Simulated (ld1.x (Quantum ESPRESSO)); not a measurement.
## Cm (Z = 96), TM semilocal: configuration errors across variants

Cm, norm-conserving Troullier–Martins (semilocal form), made with ld1.x (Quantum ESPRESSO) 7.5 (revPBE, scalar-relativistic). Core [Xe] 4f14 5d10 6s2, reference 5f7 6p6 6d1 7s2 7p0. Waves: 7s (bound): rc 3.20 bohr; 6d (bound): rc 4.00 bohr; 5f (bound): rc 1.20 bohr; 6p (bound): rc 1.65 bohr. Local part: the p channel. Core correction: none.

All-electron excitation energies from the reference (eV): (1) 5f7 6p6 6d1 7s1 7p0 7.054; (2) 5f7 6p6 6d1 7s0 7p0 19.739; (3) 5f7 6p6 6d0 7s0 7p0 38.374; (4) 5f6 6p6 6d1 7s2 7p0 12.534; (5) 5f7 6p6 6d1 7s1.5 7p0 2.864.

In the semilocal form every listed channel keeps its own potential, so the choice of the local channel does not act on these tests. It acts once the file is put into the separable form.

A semilocal file is local in each channel, so a ghost entry of none says nothing of the separable form that plane-wave codes build from it.

Tests that are not counted but printed errors over 1 eV. “base”: 5f7 6p6 6d1 7s1 7p1 (solver errors, printed error -23.1 eV); 5f7 6p6 6d0 7s2 7p1 (solver errors, printed error -1.9 eV). “wave 7s (bound): rc 3.20 bohr becomes 7s (bound): rc 4.40 bohr”: 5f7 6p6 6d1 7s1 7p1 (solver errors, printed error -8.6 eV); 5f7 6p6 6d0 7s2 7p1 (solver errors, printed error -17.2 eV). “wave 5f (bound): rc 1.20 bohr becomes 5f (bound): rc 1.04 bohr”: 5f7 6p6 6d1 7s1 7p1 (solver errors, printed error -23.1 eV); 5f7 6p6 6d0 7s2 7p1 (solver errors, printed error -1.9 eV). “local potential the s channel”: 5f7 6p6 6d1 7s1 7p1 (solver errors, printed error -23.1 eV); 5f7 6p6 6d0 7s2 7p1 (solver errors, printed error -1.9 eV). “wave 6p (bound): rc 1.65 bohr becomes 6p (bound): rc 2.16 bohr”: 5f7 6p6 6d1 7s1 7p1 (pseudo-atom not self-consistent, printed error -1662 eV); 5f7 6p6 6d0 7s2 7p1 (pseudo-atom not self-consistent, printed error -30.0 eV).

4 further variants failed, have other tests or another functional or relativity, and are left out.

Errors AE − PS in meV (a dash: test not solved or not reliable):

| change | (1) | (2) | (3) | (4) | (5) | bound ghosts |
| --- | --- | --- | --- | --- | --- | --- |
| base | -6.8 | -27 | +33 | -90 | -2.3 | none |
| wave 7s (bound): rc 3.20 bohr becomes 7s (bound): rc 4.40 bohr | -6.6 | -82 | -136 | +123 | -1.5 | none |
| wave 5f (bound): rc 1.20 bohr becomes 5f (bound): rc 1.04 bohr | -6.8 | -27 | +33 | -88 | -2.3 | none |
| local potential the s channel | -6.8 | -27 | +33 | -90 | -2.3 | none |
| wave 6p (bound): rc 1.65 bohr becomes 6p (bound): rc 2.16 bohr | -6.8 | -27 | +30 | -47 | -2.3 | none |

Task: Give the same row for: wave 6d (bound): rc 4.00 bohr becomes 6d (bound): rc 3.72 bohr.

Result: -6.0, -22, +18, -75, -2.1; bound ghosts: none. Not counted: 5f7 6p6 6d1 7s1 7p1 (solver errors, printed error -23.1 eV); 5f7 6p6 6d0 7s2 7p1 (solver errors, printed error -1.9 eV).

Timing: 6 timed runs behind this took 2.8 to 5.7 s of wall time each (median 3.3 s), on one thread (processor not recorded).
